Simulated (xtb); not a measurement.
H6AgN2, charge +2, quartet, geometry from GFN2-xTB of the parent state (such geometries of metal compounds can be far from the true shape) (a state made from the parent by changing its charge; the spin is typed, not shown lowest).

Here is a job for xtb.
```
$ xtb mol.xyz --gfn 2 --chrg 2 --uhf 3 --json

# file mol.xyz
9

Ag    -0.00000000    -0.00000000     0.00000000
N     -1.24067725    -0.67082294     1.77286030
H     -1.65718678     0.11188149     2.27566513
H     -0.69325101    -1.19150804     2.45706103
H     -2.01203145    -1.27912100     1.50100505
N      1.24067725     0.67082294    -1.77286030
H      0.99615131     1.60911881    -2.08706888
H      1.12783478     0.06007285    -2.58104964
H      2.23848315     0.68955590    -1.56561269
```

Problem. What does this run give for the total energy, partial charges in atom order?

Solution. 
```
Quantity                                                                                                    Value
-----------------------------  ----------------------------------------------------------------------------------
total energy                                                                                        -11.436798 Ha
partial charges in atom order  Ag1 0.53, N2 -0.22, H3 0.32, H4 0.32, H5 0.32, N6 -0.22, H7 0.32, H8 0.32, H9 0.32
```
